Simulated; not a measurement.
The californium ion Cf66+, configuration [Ar] 3d10 4s2 4p2. All-electron calculation, scalar-relativistic Kohn-Sham, PBE, spin-unpolarised, spherical densities, point nucleus. Program: a radial shooting solver on a logarithmic mesh with Libxc functionals.

Normalised radial functions P(r) = r R(r), r in bohr:

| r | 3d | 4s | 4p |
|---|---|---|---|
| 0.0007295 | 0.0001 | 0.3421 | 0.0103 |
| 0.001037 | 0.0002 | 0.4201 | 0.0179 |
| 0.001487 | 0.0004 | 0.5088 | 0.0315 |
| 0.002114 | 0.0010 | 0.5970 | 0.0545 |
| 0.003006 | 0.0026 | 0.6719 | 0.0935 |
| 0.004274 | 0.0066 | 0.7074 | 0.1585 |
| 0.006127 | 0.0167 | 0.6610 | 0.2659 |
| 0.008711 | 0.0408 | 0.4822 | 0.4255 |
| 0.01239 | 0.0977 | 0.1290 | 0.6432 |
| 0.01761 | 0.2246 | -0.3803 | 0.8865 |
| 0.02525 | 0.4946 | -0.8927 | 1.0456 |
| 0.0359 | 0.9804 | -1.0204 | 0.8930 |
| 0.05104 | 1.7170 | -0.3913 | 0.2136 |
| 0.07258 | 2.5312 | 0.8429 | -0.8607 |
| 0.104 | 2.9424 | 1.4823 | -1.4489 |
| 0.1479 | 2.4426 | 0.1989 | -0.4150 |
| 0.2103 | 1.2833 | -1.9145 | 1.6111 |
| 0.2991 | 0.3548 | -2.1675 | 2.2098 |
| 0.4286 | 0.0369 | -0.8004 | 0.9872 |
| 0.6095 | 0.0011 | -0.0909 | 0.1417 |
| 0.8667 | 0.0000 | -0.0021 | 0.0046 |

3d: eigenvalue -8306.9 eV, 0 radial nodes, <r> = 0.124 bohr, 90 % of the charge inside 0.191 bohr. 4s: eigenvalue -5255.9 eV, 3 radial nodes at r = 0.0137, 0.0576, 0.153 bohr, <r> = 0.261 bohr, 90 % of the charge inside 0.369 bohr. 4p: eigenvalue -4740.6 eV, 2 radial nodes at r = 0.0550, 0.159 bohr, <r> = 0.274 bohr, 90 % of the charge inside 0.391 bohr.

Run time: the run behind this took 0.1 s on one thread (processor not recorded).
